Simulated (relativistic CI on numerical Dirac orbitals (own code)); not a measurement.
Cm⁴⁺ (5f6) in a crystal field

Calculated by Dirac-Coulomb-Breit CI, orbitals from a KLI potential per configuration, model QED (radiative potential, 1s self-energy scaled to tabulated hydrogen-like ionisation energies), one configuration in a parametric crystal field, unscaled Slater integrals (own radial code). With so little scaling, terms lie 10 to 35 % too far apart, which can change the order of excited levels.

Field parameters in Wybourne normalisation; cubic f-shell fields have B⁴₄ = √(5/14) B⁴₀ and B⁶₄ = −√(7/2) B⁶₀. The field is a parameter set, without covalency.

S and J are read from ⟨S²⟩ = S(S + 1) and ⟨J²⟩ = J(J + 1) of each level; they are not fictitious spins.

Oh, B40 = -8570, B60 = -1420 cm⁻¹, the lowest 10 levels:

```tsv
E (cm⁻¹)	Degeneracy	Irrep	S	J
0.0	1	A1	2.53	0.35
2606	3	T1	2.73	1.22
4863	3	T2	2.85	2.17
6302	2	E	2.84	2.20
8030	3	T1	2.89	3.13
8435	1	A2	2.87	3.20
8481	3	T2	2.88	3.20
10056	1	A1	2.86	4.22
10158	3	T1	2.89	4.13
10174	2	E	2.89	4.08
```

D4h, B20 = 6190, B40 = 5560, B44 = -4990, B60 = 680, B64 = -2080 cm⁻¹, the lowest 10 levels:

```csv
E (cm⁻¹),Degeneracy,Irrep,S,J
0.0,1,A1,2.55,0.41
2119,2,E,2.75,1.22
3928,1,A2,2.72,1.20
4435,1,B2,2.85,2.10
4903,1,B1,2.86,2.30
6049,1,A1,2.81,2.11
6150,2,E,2.84,2.28
7520,2,E,2.89,3.30
7904,1,B2,2.89,3.14
8681,2,E,2.87,3.28
```

The next free-ion level lies 2679 cm⁻¹ above the lowest; the ground level cannot split, and the field only mixes in higher J.

Levels of this model without a field, named by their leading LS term: 7F_0 0, 7F_1 2679, 7F_2 5548, 7F_3 8215, 7F_4 10623, 7F_5 12721, 7F_6 14318, 7F_0 15738 cm⁻¹.
